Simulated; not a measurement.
Geometry optimisation, RKS PBE-D4/6-31G.

input.yaml

```yaml
crystal:
  periodic: [false, false, false]
  atoms:
    - { symbol: C, position_ang: [-0.4169, -0.6368, 0.9884] }
    - { symbol: B, position_ang: [0.1237, 0.159, -0.2917] }
    - { symbol: C, position_ang: [0.8909, -0.6088, -1.3664] }
    - { symbol: "N", position_ang: [1.5978, -1.1818, -2.1561] }
    - { symbol: C, position_ang: [-0.0936, 1.664, -0.4758] }
    - { symbol: "N", position_ang: [-0.264, 2.8248, -0.5853] }
    - { symbol: H, position_ang: [-1.5423, -0.477, 0.9958] }
    - { symbol: H, position_ang: [-0.1723, -1.6545, 0.93] }
    - { symbol: H, position_ang: [-0.0348, -0.1352, 1.944] }
basis:
  gaussian: { orbitals: "6-31G" }
hamiltonian:
  xc: pbe
  dispersion: d4
relax:
  f_tol: 0.02
  max_steps: 40
```

Command:

```bash
$ dft run input.yaml --threads 1 --pin off --max-ram 2048MiB --backend cpu --events-out ev --progress --plain --runs-dir out
```

Question: Where does it end, and by what steps?

Answer: The forces met the threshold. Limits of this set-up: no polarisation functions. After 4 steps the energy has fallen by 0.146 eV; H8 moved furthest, 0.08 Å.

```json
{"step": "0", "energy less start (eV)": "0.0000", "largest force component (eV/Å)": "3.180", "accepted": "yes"}
{"step": "1", "energy less start (eV)": "-0.1276", "largest force component (eV/Å)": "0.930", "accepted": "yes"}
{"step": "2", "energy less start (eV)": "-0.1365", "largest force component (eV/Å)": "0.249", "accepted": "yes"}
{"step": "3", "energy less start (eV)": "-0.1421", "largest force component (eV/Å)": "0.156", "accepted": "yes"}
{"step": "4", "energy less start (eV)": "-0.1455", "largest force component (eV/Å)": "0.018", "accepted": "yes"}
```

```xyz
9
Properties=species:S:1:pos:R:3
C -0.424 -0.603 0.968
B 0.147 0.142 -0.280
C 0.939 -0.586 -1.369
N 1.550 -1.182 -2.197
C -0.077 1.648 -0.457
N -0.268 2.816 -0.569
H -1.529 -0.498 0.983
H -0.168 -1.672 1.004
H -0.081 -0.111 1.900
```

The run took 17 s on 1 thread of Arm Neoverse V1, with other jobs on the host, peak memory 0.14 GiB.
